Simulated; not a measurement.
Harmonic frequencies (cm⁻¹) at PBE0-D4/def2-TZVP from the program: 171, 182, 284, 349, 566, 661, 671, 723, 836, 1037, 1103, 1121, 1467, 1561, 3070, 3135, 3615, 3706.

Each molecule was computed in one conformer, which needn't be the lowest.

**Question.** Which molecule is it?
A. `N=C[O][AlH2]`
B. `[NH2][AlH][CH]=O`
C. `[NH2][Al]1[CH2][O]1`
D. `[OH][Al]1[CH2][NH]1`

**Answer.** C.

Wall times of runs on species here: PBE0-D4/def2-TZVP vibrational analysis (4 runs), 87 to 99 s each. They ran on 2 threads of Arm Neoverse V1 or Arm Neoverse V2. Shared hosts; development build.
